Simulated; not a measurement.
Spin polarisation of the 6d3 shell in the seaborgium ion Sg2+. Start: [Rn] 5f14 6d(up 1.5, down 1.5) 7s(up 0.5, down 0.5); electrons of 6d are moved from spin down to spin up, other shells keep equal spins. Method: scalar-relativistic Kohn-Sham, PBE, spin-polarised, spherical densities, point nucleus; computed with a radial shooting solver on a logarithmic mesh with Libxc functionals.

moment (Bohr magnetons),E - E(0) (eV),e(6d up) (eV),e(6d down) (eV),7s down minus up (eV),5f down minus up (eV)
0,0.000,-20.123,-20.123,0.000,0.000
0.75,-0.093,-20.361,-19.863,0.438,0.087
1.5,-0.373,-20.577,-19.581,0.877,0.174
2.25,-0.840,-20.772,-19.277,1.315,0.262
3,-1.494,-20.946,-18.954,1.748,0.351

At moment 3 the spin-polarisation energy is -1.494 eV and the 6d exchange splitting 1.993 eV, that is 0.664 eV per Bohr magneton; E = -I m^2/4 would give I = 0.664 eV.

Run times: 5 timed runs behind this took 0.4 to 0.41 s of wall time each (median 0.41 s), on one thread (processor not recorded).
